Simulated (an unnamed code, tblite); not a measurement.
Forces on Ag(pzH)(SiH3) (C3H7AgN2Si) at its PBE-D4/def2-SVP geometry. Charge 0, multiplicity 1.

In the def2 sets Ag takes a core potential; there is no spin–orbit coupling. The xTB rows come from tblite. No other spin state of charge 0 was run.

GFN1-xTB (tblite), largest force 1.28 eV/Å:

```xyz
14
positions Å, forces eV/Å
Ag   -0.824   -0.803    0.994    0.083    0.083   -0.089
C     0.331    0.146   -1.922    0.054    0.109    0.340
C     1.226    1.078   -2.495   -0.093   -0.044    0.550
C     1.743    1.787   -1.412   -0.391   -0.436   -0.011
N     0.301    0.276   -0.584    0.529    0.456   -1.068
N     1.161    1.271   -0.298    0.212    0.236   -0.024
Si   -1.993   -1.912    2.749   -0.112   -0.109    0.158
H    -0.295   -0.612   -2.407    0.381    0.453    0.217
H     1.465    1.219   -3.553   -0.153   -0.099    0.609
H     2.469    2.606   -1.353   -0.417   -0.469   -0.030
H     1.299    1.543    0.677   -0.153   -0.240   -0.572
H    -2.890   -3.037    2.271    0.418    0.581    0.602
H    -2.906   -1.007    3.552    0.428   -0.778   -0.264
H    -1.088   -2.555    3.782   -0.786    0.256   -0.417
```

GFN2-xTB (tblite), largest force 1.86 eV/Å:

```
Ag 0.144 0.128 -0.302
C -0.018 0.054 0.540
C 0.009 0.050 0.379
C -0.236 -0.258 0.033
N 0.801 0.705 -1.527
N -0.017 -0.040 -0.189
Si -0.227 -0.216 0.334
H 0.475 0.568 0.291
H -0.207 -0.136 0.796
H -0.544 -0.616 -0.078
H -0.016 -0.084 -0.543
H 0.135 0.215 0.374
H 0.133 -0.426 -0.019
H -0.433 0.056 -0.089
```

PBE-D4/def2-TZVP (unnamed code), largest force 0.37 eV/Å:

```
Ag -0.036 -0.032 0.048
C 0.006 0.005 -0.094
C 0.014 0.020 0.087
C 0.033 0.027 -0.102
N -0.107 -0.146 -0.138
N 0.183 0.215 0.064
Si -0.046 -0.044 0.073
H 0.208 0.253 0.165
H -0.076 -0.043 0.352
H -0.239 -0.268 -0.019
H -0.040 -0.079 -0.287
H 0.095 0.119 0.046
H 0.094 -0.090 -0.087
H -0.090 0.066 -0.109
```

Wall time with 14 atoms in the input: PBE-D4/def2-TZVP single point in the unnamed code, 4.4 s on 4 threads, on Arm Neoverse V1. Time covers all that its run computed. The hosts were shared with other jobs. The unnamed code was a development build.
